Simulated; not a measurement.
The numbers below are computed, except where a source is named.
Species: Ac4+. Configuration: [Xe] 4f14 5d9 6s2 6p5 7p1 (not the ground configuration).

Level of theory: scalar-relativistic Kohn-Sham, AM05, spin-polarised, spherical densities, point nucleus; open shells are filled with parallel spins first (spin-orbit coupling, left out, can overturn this in heavy ions) (a radial shooting solver on a logarithmic mesh with Libxc functionals).

Energy parts (eV):
total: -698921.16
kinetic: 811975.75
electron-nucleus: -1757168.84
Hartree: 257989.41
exchange-correlation: -11717.48

Orbitals (lengths in bohr, moments of r in powers of bohr; <r^-3> diverges for s and p1/2):
| orbital | occ. | eigenvalue (eV) | <r> | <r^-3> | <1/r> |
|---|---|---|---|---|---|
| 1s up | 1 | -107099.7 | 0.01432 | - | 116.0 |
| 1s down | 1 | -107099.6 | 0.01432 | - | 116.0 |
| 2s up | 1 | -19814.41 | 0.06019 | - | 27.29 |
| 2s down | 1 | -19814.20 | 0.06019 | - | 27.29 |
| 2p up | 3 | -16643.73 | 0.05564 | 41300 | 23.15 |
| 2p down | 3 | -16643.53 | 0.05564 | 41300 | 23.15 |
| 3s up | 1 | -4978.422 | 0.1553 | - | 10.08 |
| 3s down | 1 | -4978.288 | 0.1553 | - | 10.08 |
| 3p up | 3 | -4091.035 | 0.1588 | 9887 | 8.905 |
| 3p down | 3 | -4090.891 | 0.1588 | 9887 | 8.905 |
| 3d up | 5 | -3283.340 | 0.1443 | 1131 | 8.296 |
| 3d down | 5 | -3283.157 | 0.1443 | 1131 | 8.296 |
| 4s up | 1 | -1273.620 | 0.3378 | - | 4.385 |
| 4s down | 1 | -1273.391 | 0.3378 | - | 4.385 |
| 4p up | 3 | -983.4203 | 0.3627 | 2554 | 3.884 |
| 4p down | 3 | -983.1892 | 0.3626 | 2553 | 3.884 |
| 4d up | 5 | -678.7548 | 0.3774 | 264.0 | 3.507 |
| 4d down | 5 | -678.4891 | 0.3773 | 264.1 | 3.507 |
| 4f up | 7 | -350.7330 | 0.3784 | 57.78 | 3.156 |
| 4f down | 7 | -350.4409 | 0.3783 | 57.81 | 3.157 |
| 5s up | 1 | -311.5176 | 0.7115 | - | 1.953 |
| 5s down | 1 | -310.5670 | 0.7111 | - | 1.955 |
| 5p up | 3 | -223.1851 | 0.7999 | 582.6 | 1.692 |
| 5p down | 3 | -222.1344 | 0.7994 | 583.6 | 1.693 |
| 5d up | 5 | -127.0762 | 0.9454 | 48.47 | 1.395 |
| 5d down | 4 | -125.9391 | 0.9447 | 48.56 | 1.396 |
| 6s up | 1 | -82.4192 | 1.524 | - | 0.8635 |
| 6s down | 1 | -81.2224 | 1.526 | - | 0.8627 |
| 6p up | 3 | -59.1510 | 1.798 | 113.7 | 0.7204 |
| 6p down | 2 | -58.0210 | 1.801 | 113.1 | 0.7188 |
| 7p up | 1 | -25.1185 | 3.679 | 28.52 | 0.3472 |

The highest occupied level is 7p up at -25.119 eV. The density falls to 0.001 e/bohr^3 at r = 4.55 bohr.

The run behind this needed 0.39 s on one thread (processor not recorded).
